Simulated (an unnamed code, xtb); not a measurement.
**C4H6N2S2: 8 structures ranked**

8 gas-phase structures of C4H6N2S2, from a drawn sample of its isomers (lower ones may exist). Each was relaxed with GFN2-xTB; where two conformers were screened, the lower at r2SCAN-D4/def2-SVP is listed:

A. `SCCc1cnsn1`, a singlet
B. `CCSc1cnsn1`, a singlet
C. `CSCc1cnsn1`, a singlet
D. `CSCc1ncsn1`, a singlet
E. `SCCc1ncsn1`, a singlet
F. `CNc1sncc1S`, a singlet
G. `CSc1nsc(C)n1`, a singlet
H. `CSc1nsnc1C`, a singlet

**Question.** Estimate their order in r2SCAN-D4/def2-SVP energy at these geometries, lowest first.

**Answer.** Calculated order at r2SCAN-D4/def2-SVP: G (0.0), E (5.5), H (5.7), D (8.0), B (11.3), A (11.5), F (13.8), C (14.0) kcal/mol. Less than 1 kcal/mol parts E and H; B and A; F and C, so the order within those pairs means little.

Energies above the lowest of each column, in kcal/mol; the last columns are at PBE-D3(BJ)/def2-SVP geometries and were run for some of them only (a dash: not run or not comparable):

```csv
structure,GFN2-xTB,HF/STO-3G,r2SCAN-D4/def2-SVP,PBE-D3(BJ)/def2-SVP,CCSD(T)/def2-SVP + ΔMP2/def2-TZVPP
G,0.0,0.0,0.0,0.0,0.0
E,4.7,15.8,5.5,4.2,4.0
H,3.7,5.3,5.7,5.0,2.8
D,8.1,11.0,8.0,6.8,5.0
B,8.9,10.9,11.3,9.9,–
A,9.8,21.7,11.5,–,–
F,11.1,27.8,13.8,–,–
C,12.0,16.8,14.0,–,–
```

Every level run on G puts it lowest or level with the lowest. CCSD(T)/def2-SVP + ΔMP2/def2-TZVPP orders those it was run on as G (0.0), H (2.8), E (4.0), D (5.0) kcal/mol. Less than 1 kcal/mol parts E and D, so the order within that pair means little. Some further structures that were screened fall inside this span and aren't listed. Flexible structures stand in one conformer each, not always the lowest. Frequencies (GFN2-xTB) were run for D, E, G, H alone. The ΔMP2 step shifts differences by up to 5.3 kcal/mol, which makes them less sure. ΔMP2 is the change of the MP2 energy from the smaller to the larger basis.

Over these structures GFN2-xTB departs from r2SCAN-D4/def2-SVP by 0.9 kcal/mol on average once a common shift is removed. The r2SCAN-D4/def2-SVP energy: about 2 s on a shared host (unnamed code).

Hardware for the timed runs behind this: 4 threads of Intel Xeon Platinum 8175M (Skylake/Cascade Lake). The machines were shared with other jobs. The unnamed code was a development build.
